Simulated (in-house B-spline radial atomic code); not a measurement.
How numerical settings move a run on Rf II (Rf+), [Rn] 5f14 6d1 7s2. Computed with an all-electron radial atomic-structure program (B-spline basis): Dirac-Hartree-Fock, average of configuration, Fermi nucleus of rms radius 5.95324 fm.

Command:
```bash
python run_scf.py task.json out
```
Settings of the sound reference run:
```
Z                104
electrons        103
configuration    [Rn] 5f14 6d1 7s2
hamiltonian      dirac
method           hf
spin_polarised   False
nucleus          fermi
rms_radius       5.953235
mass_number      267
atomic_mass      267.1218
speed_of_light   137.036
knot_spacing     0.22
spline_order     8
gauss_points     12
box_radius       35.29
max_iterations   70
damping          0.5
damped_steps     3
diis_vectors     10
tolerance        1e-08
start            Thomas-Fermi
```

Cost of the run: 2 s on 1 thread of Intel(R) Xeon(R) Platinum 8488C (shared host).

It converges in 11 iterations to -38692.520290 hartree, with 6d5/2 at -13.1144 eV. The other runs change the listed settings, some to values that make no sense; their results aren't properties of the atom or ion. Radii are in bohr (the nuclear one in fm), a minus after a letter asks for a j subshell, and «unchanged» means within 1e-8 hartree. The run stops when the residual is below 10 × tolerance × max(1, Z/10), or a noise floor if that is larger, and the energy moves by less than 1e-8 × √|E| hartree; so very loose and very tight tolerances often act alike.

```tsv
changed settings	outcome
spline_order = 4, gauss_points = 4, max_iterations = 60, tolerance = 1e-06	converged in 9 iterations, energy +4.10e-02 hartree from the reference, 6d5/2 level -1.1e-03 eV
spline_order = 5	converged in 11 iterations, energy +1.53e-03 hartree from the reference, 6d5/2 level -4.3e-05 eV
damped_steps = 0	converged in 9 iterations, energy unchanged, 6d5/2 level -3.8e-05 eV
electrons = 106, configuration = [Rn] 5f14 6d1 7s2 8s3, max_iterations = 60	stopped with error: shell 8s holds at most 2 electrons
method = revtpss,revtpss	stopped with error: meta-GGAs are not served with the Dirac Hamiltonian
electrons = 104, configuration = [Rn] 5f14 6d1 7s2 1f1, max_iterations = 75	stopped with error: there is no 1f shell
damped_steps = 8	converged in 14 iterations, energy unchanged, 6d5/2 level -1.7e-06 eV
damped_steps = 30	converged in 22 iterations, energy unchanged, 6d5/2 level -3.0e-05 eV
knot_spacing = 0.15, gauss_points = 16, max_iterations = 100, tolerance = 1e-10, start = bare nucleus	converged in 15 iterations, energy -6.01e-07 hartree from the reference, 6d5/2 level +4.8e-06 eV
spline_order = 3	converged in 11 iterations, energy +1.75e+00 hartree from the reference, 6d5/2 level -2.2e-02 eV
spline_order = 4, gauss_points = 16, max_iterations = 50, tolerance = 1e-13	converged in 11 iterations, energy +4.08e-02 hartree from the reference, 6d5/2 level -8.1e-04 eV
max_iterations = 75, damping = 0.8, start = bare nucleus	converged in 16 iterations, energy unchanged, 6d5/2 level +1.5e-06 eV
```

Q: What happens with gauss_points = 3, box_radius = 5.29, max_iterations = 60?

A: Converged in 11 iterations, energy +1.77e-01 hartree from the reference, 6d5/2 level +1.4e+00 eV (the program warns: 6d5/2 reaches the box edge; 6s1/2 reaches the box edge).

Q: What happens with start = bare nucleus?

A: Converged in 15 iterations, energy unchanged, 6d5/2 level +4.5e-06 eV.

Q: What happens with spline_order = 6?

A: Converged in 11 iterations, energy +6.00e-05 hartree from the reference, 6d5/2 level -3.0e-06 eV.

Q: What happens with spline_order = 10?

A: Converged in 11 iterations, energy +5.81e-06 hartree from the reference.
